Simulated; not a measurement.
Si VI, 9 electrons, occupied as [He] 2s1.5 2p5.5 (fractional occupations, a model configuration).

Method: non-relativistic Kohn-Sham, exchange-only LDA, spin-polarised, spherical densities, point nucleus; open shells are filled with parallel spins first; computed with a radial shooting solver on a logarithmic mesh with Libxc functionals.

Energy parts (Ry):
total: -553.43391
kinetic: 553.43391
electron-nucleus: -1263.26850
Hartree: 188.96114
exchange: -32.56046

Orbitals (lengths in bohr, moments of r in powers of bohr; <r^-3> diverges for s and p1/2):
orbital	occ.	eigenvalue (Ry)	<r^-3>	<r>	<r^4>
1s up	1	-137.8584	-	0.1119	0.0007334
1s down	1	-137.7038	-	0.1119	0.0007319
2s up	1	-16.74567	-	0.5520	0.2338
2s down	0.5	-16.48073	-	0.5544	0.2392
2p up	3	-13.71840	52.43	0.5084	0.2175
2p down	2.5	-13.44914	52.09	0.5114	0.2246

The highest occupied level is 2p down at -182.98 eV. The density falls to 0.001 e/bohr^3 at r = 1.69 bohr. The spin density at the nucleus is 30.95 e/bohr^3 (1s -0.14, 2s 31.09), a Fermi contact field of 1.62e+03 T. Summed over all electrons, <r^2> = 2.357 bohr^2, which gives a Langevin (diamagnetic) susceptibility term of -1.87 x 10^-6 cm^3/mol. Spin moment in Bohr magnetons: 1. Virial ratio -V/T = 2.00000.

The run behind this needed 0.06 s on one thread (processor not recorded).
